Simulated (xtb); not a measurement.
football cage [(HSn)11(phenylSn)O14(OH)6]2+, six-coordinate site (charge 2, multiplicity 1), GFN2-xTB run with xtb. The run did not converge; its last values are not results.

```
xtb start.xyz --ohess tight --gfn 2 --chrg 2 --uhf 0 --iterations 400

# start.xyz
60

Sn     2.268700     0.000000    -0.817900
Sn     0.693400     2.728400    -0.808400
Sn    -2.457100     2.728400    -0.817900
Sn    -4.032400     0.000000    -0.808400
Sn    -2.457100    -2.728500    -0.817900
Sn     0.693400    -2.728500    -0.808400
O      1.508300     1.375100     0.575200
O     -0.886000     2.757500     0.575200
O     -3.267900     1.382400     0.575200
O     -3.267900    -1.382400     0.575200
O     -0.886000    -2.757600     0.575200
O      1.508300    -1.375200     0.575200
Sn     0.941400     0.000000     2.057700
Sn    -1.793500     1.579000     2.057700
Sn    -1.793500    -1.579000     2.057700
O     -0.881900     0.000000     1.015700
O     -0.088000     1.375100     3.265800
O     -2.469700     0.000000     3.265800
O     -0.088000    -1.375100     3.265800
O      1.504200     1.382400    -2.201600
O     -0.877700     2.757500    -2.201600
O     -3.272000     1.375100    -2.201600
O     -3.272000    -1.375200    -2.201600
O     -0.877700    -2.757600    -2.201600
O      1.504200    -1.382400    -2.201600
Sn     0.029800     1.579000    -3.684000
Sn    -2.705100     0.000000    -3.684000
Sn     0.029800    -1.579000    -3.684000
O     -0.881900     0.000000    -2.642100
O     -1.675800     1.375100    -4.892100
O     -1.675800    -1.375100    -4.892100
O      0.706000     0.000000    -4.892100
H      3.978700     0.000000    -0.828500
H      1.548400     4.209300    -0.797800
H     -3.312100     4.209300    -0.828500
H     -5.742400     0.000000    -0.797800
H     -3.312100    -4.209300    -0.828500
H      1.548400    -4.209300    -0.797800
H     -2.533500     2.860700     2.914200
H     -2.533500    -2.860800     2.914200
H      0.148900     1.785300     4.112200
H     -2.943400     0.000000     4.112200
H      0.148900    -1.785400     4.112200
H      0.769800     2.860700    -4.540500
H     -4.185100     0.000000    -4.540500
H      0.769800    -2.860800    -4.540500
H     -1.912600     1.785300    -5.738500
H     -1.912600    -1.785400    -5.738500
H      1.179700     0.000000    -5.738500
C      2.802300     0.000000     3.134600
C      3.342600    -1.196000     3.640900
C      4.551600    -1.193500     4.341500
C      5.238500     0.000300     4.547200
C      4.718700     1.193800     4.052800
C      3.510000     1.196000     3.351500
H      2.830200    -2.146400     3.495900
H      4.956700    -2.125700     4.726600
H      6.178600     0.000400     5.092100
H      5.254400     2.126100     4.212300
H      3.130600     2.146000     2.976800
```

The last lines of the output:

```
 398            NaN           NaN        NaN     NaN  100000.0  T
 399            NaN           NaN        NaN     NaN  100000.0  T
 400            NaN           NaN        NaN     NaN  100000.0  T

   *** convergence criteria cannot be satisfied within 400 iterations ***

         #    Occupation            Energy/Eh            Energy/eV
      -------------------------------------------------------------
         1                                NaN                  NaN
       ...           ...                  ...                  ...
       100                                NaN                  NaN
       101                                NaN                  NaN
       102                                NaN                  NaN
       103                                NaN                  NaN
       104                                NaN                  NaN
       105                                NaN                  NaN
       106                                NaN                  NaN (HOMO)
       107                                NaN                  NaN (LUMO)
       108                                NaN                  NaN
       109                                NaN                  NaN
       110                                NaN                  NaN
       111                                NaN                  NaN
       ...                                ...                  ...
       234                                NaN                  NaN
      -------------------------------------------------------------
                  HL-Gap                  NaN Eh               NaN eV
             Fermi-level                  NaN Eh               NaN eV


last geometry written to: xtblast.xyz

########################################################################
[ERROR] Program stopped due to fatal error
-9- Geometry optimization failed
-8- xtb_calculator_singlepoint: Electronic structure method terminated
-7- scf: Self consistent charge iterator did not converge
-6- xtb_geoopt: Trying to recover from failed geometry optimization
-5- xtb_geoopt: Geometry optimization did not converge
-4- optimizer_ancopt: Could not relax/optimize structure
-3- optimizer_relax: SCF not converged, aborting...
-2- xtb_calculator_singlepoint: Electronic structure method terminated
-1- scf: Self consistent charge iterator did not converge
########################################################################
```
